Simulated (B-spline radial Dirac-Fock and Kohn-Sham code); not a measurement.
## X-ray scattering factor of At¹³⁺

System: the At¹³⁺ ion, configuration [Xe] 4f14 5d4.

Level of theory: Dirac-Fock orbitals of the configuration average with a finite nucleus; a B-spline atomic structure program. f₀ is the Fourier transform of the spherical electron density, S the Waller-Hartree incoherent function, and s = sin θ/λ.

| s (Å⁻¹) | f₀ | S |
| --- | --- | --- |
| 0 | 72.000 | 0.000 |
| 0.05 | 71.688 | 0.274 |
| 0.1 | 70.770 | 1.064 |
| 0.15 | 69.298 | 2.284 |
| 0.2 | 67.353 | 3.816 |
| 0.25 | 65.034 | 5.537 |
| 0.3 | 62.449 | 7.346 |
| 0.35 | 59.704 | 9.171 |
| 0.4 | 56.896 | 10.972 |
| 0.45 | 54.105 | 12.733 |
| 0.5 | 51.392 | 14.450 |
| 0.6 | 46.356 | 17.749 |
| 0.7 | 41.937 | 20.841 |
| 0.8 | 38.108 | 23.669 |
| 0.9 | 34.771 | 26.207 |
| 1 | 31.822 | 28.478 |
| 1.1 | 29.188 | 30.541 |
| 1.2 | 26.826 | 32.450 |
| 1.4 | 22.848 | 35.954 |
| 1.6 | 19.801 | 39.146 |
| 1.8 | 17.559 | 42.080 |
| 2 | 15.925 | 44.773 |
| 2.5 | 13.217 | 50.361 |
| 3 | 11.068 | 54.362 |
| 3.5 | 9.098 | 57.238 |
| 4 | 7.484 | 59.435 |
| 5 | 5.542 | 62.650 |
| 6 | 4.638 | 64.878 |

f₀ starts at the number of electrons, 72, and has fallen to half at s ≈ 0.86 Å⁻¹. The sum of ⟨r²⟩ over the electrons is 17.03 bohr².

Values without a named source are computed, but for edge energies of neutral atoms, which are taken from tables.
